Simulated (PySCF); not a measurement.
Input for PySCF (silicon monosulfide with its bond stretched to 1.6 times the relaxed length, held as a spin-restricted closed-shell singlet; no broken-symmetry solution was tried):
```python
from pyscf import gto, scf, dft

mol = gto.M(
    atom='''
Si    0.00000000    0.00000000   -2.26653246
S     0.00000000    0.00000000    0.93327807
''',
    basis='def2-sv(p)',
    verbose=4,
)

mf = dft.RKS(mol)
mf.xc = 'camb3lyp'
mf.kernel()
```

Task: What HOMO energy does CAMB3LYP/def2-SV(P) in PySCF give?

Result: -6.89 eV

Task: What nuclear repulsion energy does CAMB3LYP/def2-SV(P) give?

Result: 37.0446 Eh

Task: Give the number of basis functions at the level CAMB3LYP/def2-SV(P).

Result: 36

Task: What Mulliken (on the basis functions themselves) charges in atom order does CAMB3LYP/def2-SV(P) give?

Result: Si1 0.32, S2 -0.32

Task: What is the computed HOMO-LUMO gap (CAMB3LYP/def2-SV(P))?

Result: 3.64 eV
